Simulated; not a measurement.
The numbers below are computed, except where a source is named.
Pa86.4+, 4.6 electrons, occupied as [He] 2s2 2p(1/2: 0.6, 3/2: 0) (fractional occupations, a model configuration).

Level of theory: Dirac Kohn-Sham, BLYP, spin-unpolarised, spherical densities, finite nucleus; Fermi nuclear charge, rms radius 5.6995 fm (a radial shooting solver on a logarithmic mesh with Libxc functionals).

Energy parts (hartree):
| part | energy |
|---|---|
| total | -12419.1404 |
| kinetic | 16718.3570 |
| electron-nucleus | -29361.3088 |
| Hartree | 327.5249 |
| exchange-correlation | -103.7135 |

Orbitals (lengths in bohr, moments of r in powers of bohr; r(max) is where P^2 peaks):
| orbital | occ. | eigenvalue (hartree) | r(max) | <r^2> | <1/r> |
|---|---|---|---|---|---|
| 1s1/2 | 2 | -4574.293 | 0.008277 | 0.0002683 | 120.4 |
| 2s1/2 | 2 | -1145.496 | 0.04832 | 0.003711 | 31.55 |
| 2p1/2 | 0.6 | -1133.434 | 0.03427 | 0.002516 | 31.45 |
| 2p3/2 | 0 | -987.1598 | 0.04263 | 0.003533 | 23.45 |

The highest occupied level is 2p1/2 at -30842 eV. The density falls to 0.001 e/bohr^3 at r = 0.23 bohr. Summed over all electrons, <r^2> = 0.009469 bohr^2, which gives a Langevin (diamagnetic) susceptibility term of -0.0075 x 10^-6 cm^3/mol. The electron density at the nucleus is 5.47e+06 e/bohr^3.

Timing: the run behind this took 0.07 s on one thread (processor not recorded).
